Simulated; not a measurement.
Computed with an electronic-structure code on PBE0-D4/def2-TZVP structures; ΔE is electronic, products minus reactants. CCSD(T)/CBS is the MP2 limit (def2-TZVPP, def2-QZVPP) plus CCSD(T) − MP2 in def2-TZVPP, frozen cores. Functionals use def2-TZVPP. Scalar relativity is left out up to krypton. Each species was taken in one conformer, which may not be the lowest.

Consider the isomerisation: `O[C](F)(Cl)[ZnH]` → `O[CH](Cl)[Zn][F]`.

CCSD(T)/CBS gives -121.1 kJ/mol.

**Question.** Another level gave -104.3 kJ/mol. Which?
A. r2SCAN0/def2-TZVPP
B. CCSD/def2-TZVPP
C. LDA (SPW92)/def2-TZVPP
D. MP2/def2-TZVPP

**Answer.** A. r2SCAN0 -104.3, LDA (SPW92) -89.1, CCSD/def2-TZVPP -111.7, MP2/def2-TZVPP -119.1 kJ/mol.

Largest T1 diagnostic among the species: 0.016.

At CCSD(T), def2-SVP lies +30.3 kJ/mol from the extrapolated value and def2-TZVPP +11.5 kJ/mol. Leaving LDA and LC-ωPBE aside and taking each functional with its dispersion term where it has one, the values, not all of them listed here, spread over 14.7 kJ/mol, from B2PLYP to B97M-V. LDA lies +15.8 kJ/mol from PBE without D4.

CCSD(T)/CBS has its own doubt, a few kJ/mol, so smaller differences from it don't rank the levels.

Wall-clock times of runs on species here (7 atoms): LC-wPBE/def2-TZVPP single point (2 runs), 1.7 to 2.6 s each; PBE0-D4/def2-TZVP vibrational analysis (2 runs), 73 s to 1.9 min each. They ran on 4 threads of Arm Neoverse V1 or Intel Xeon Platinum 8488C. The hosts were shared, so the times are rough. The program was a development build.
